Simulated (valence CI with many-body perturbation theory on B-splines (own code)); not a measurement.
**Bh86+: calculated level list**

Level of theory: valence CI with perturbative core correlation (CI+MBPT): three valence electrons over a frozen Dirac-Fock core [Ar], radial functions for each j: 7 s, 7 p, 8 d, 6 f, 4 g, 1 h, with the one-electron correlation potential Σ1 (screened to all orders), the two-electron term Σ2, the three-electron term Σ3, Breit, model QED; selected single and double excitations, second order for the rest, scaled by the run's own slope (own B-spline code, finite nucleus).

The last digits are not significant, and no measured levels were compared; by estimate large intervals hold to a few tenths of a per cent, small ones and those within an open d or f shell to about a per cent. Excitations out of the core, of the other parity, are not computed and may begin above about 384 eV (a cautious bound); beyond it only levels of the ground parity were kept, without lifetimes. Only levels of the ground parity were solved; by the run's estimate the other parity begins above the list, which can be wrong where configurations are misplaced.

Levels 1 to 7 of 7, with energies above the lowest level, (3d3/2^3) J=3/2. "Leading %" is the weight of the configuration and term that name the level; weights of strongly mixed levels are sums over their largest components and can fall short. In the jj column 3d3/2^4 stands for four electrons in 3d with j = 3/2.

| No. | Configuration | Term | J | E (eV) | Leading % | g | Leading jj |
| --- | --- | --- | --- | --- | --- | --- | --- |
| 1 | 3d3 | 2D | 3/2 | 0.00 | 44 | 0.752 | 3d3/2^3 (100 %) |
| 2 | 3d3 | 4F | 5/2 | 399.92 | 76 | 1.045 | 3d3/2^2 3d5/2 (100 %) |
| 3 | 3d3 | 4P | 3/2 | 409.42 | 38 | 1.125 | 3d3/2^2 3d5/2 (100 %) |
| 4 | 3d3 | 2H | 9/2 | 411.73 | 51 | 0.999 | 3d3/2^2 3d5/2 (100 %) |
| 5 | 3d3 | 2G | 7/2 | 414.78 | 51 | 1.008 | 3d3/2^2 3d5/2 (100 %) |
| 6 | 3d3 | 4P | 1/2 | 417.82 | 55 | 1.734 | 3d3/2^2 3d5/2 (100 %) |
| 7 | 3d3 | 2D | 5/2 | 459.01 | 55 | 1.169 | 3d3/2^2 3d5/2 (100 %) |

The ionisation energy to 3d2 3F_2 of the next ion comes out as 12831 eV (NIST: 12830 ± 240 eV (theoretical)). All 7 levels together are meant to be complete up to 383.98 eV.

Timing: the run behind this needed 12 s (wall time) on one thread of Intel Xeon at 2.3 GHz. The host was shared with other jobs.
